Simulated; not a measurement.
Reactions of `[Br][Zn][Br]`.

Program: an electronic-structure code. Geometries: PBE0-D4/def2-TZVP. ΔE: electronic, gas phase. CBS: MP2 limit from def2 TZ/QZ plus the TZ coupled-cluster correction, frozen cores. This one scheme is used for every species, atoms too. No spin–orbit coupling; open shells (•) take unrestricted orbitals. Spin–orbit coupling would lower the free atoms: clearly for Br. Bonds to Br, Zn are less sure, by a few kJ/mol each and by 10 to 20 or more in all where they break to atoms, as the def2 sets lack core-valence functions. Scalar relativity is left out up to krypton. One conformer a species, not always the lowest. Close contacts that the SMILES don't draw, and that count in the energies: Zn···O 2.23 Å in `OC[O][Zn][Br]`.

(1) Order these by ΔE at CCSD(T)/CBS, lowest first. (An estimate is asked.)
A. `[Br][Zn][Br]` + H–F → `[F][Zn][Br]` + HBr
B. `[Br][Zn][Br]` + HCl → `[Cl][Zn][Br]` + HBr
C. `[Br][Zn][Br]` + `OCO` → `OC[O][Zn][Br]` + HBr
D. `[Br][Zn][Br]` + H₂ → `[ZnH][Br]` + HBr
E. `[Br][Zn][Br]` + CH₃SH → `C[S][Zn][Br]` + HBr
F. `[Br][Zn][Br]` → 2 Br• + Zn (atom)
G. `[Br][Zn][Br]` + NH₃ → `[NH2][Zn][Br]` + HBr
H. `[Br][Zn][Br]` + `CNC` → `C[N](C)[Zn][Br]` + HBr

Largest T1 diagnostic: 0.017, for Zn (atom).

## Answers

(1) B (+18.0 kJ/mol), E (+64.2 kJ/mol), A (+84.8 kJ/mol), C (+93.8 kJ/mol), D (+127.5 kJ/mol), G (+135.9 kJ/mol), H (+144.8 kJ/mol), F (+592.2 kJ/mol).

Wall times of runs on species here: PBE0-D4/def2-TZVP vibrational analysis (14 runs), 0.15 s to 6.3 min each. They ran on 2 to 4 threads of various AMD EPYC, Arm Neoverse and Intel Xeon processors (where recorded), plus one NVIDIA H100 GPU for one of the runs. Some shared hosts and GPUs; development build.
